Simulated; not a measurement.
One composition, many first guesses: Cl3H5Si3. Multiplicity 1 throughout.

Method: PBE0/def2-TZVP, restricted.

|  | start | first stationary point | final structure | point group | ΔE (kcal/mol) |
|---|---|---|---|---|---|
| A | Cl[SiH2][SiH2][SiH](Cl)Cl | minimum | same bonds | C1 | 2.6 |
| B | Cl[SiH2][SiH](Cl)[SiH2]Cl | minimum | same bonds | C1 | 5.5 |
| C | [SiH3][SiH2][Si](Cl)(Cl)Cl | minimum | same bonds | Cs | 0.0 |
| D | [SiH3][Si](Cl)(Cl)[SiH2]Cl | minimum | same bonds | C1 | 3.7 |
| E | [SiH3][Si@H](Cl)[SiH](Cl)Cl | minimum | same bonds | C1 | 3.2 |

ΔE is the electronic energy of the final structure above the lowest one found. Bonds are judged by distance (1.2 times the sum of covalent radii, 1.32 for bridging hydrogen, 1.5 where pieces are held stiffly; atoms across a flat four-ring of two O, N, S or halogen bridges, and doubly bridged s-block atoms, are not joined). A few starts can't show that the lowest structure is among them. Each isomer stands in the conformation that its start led to.
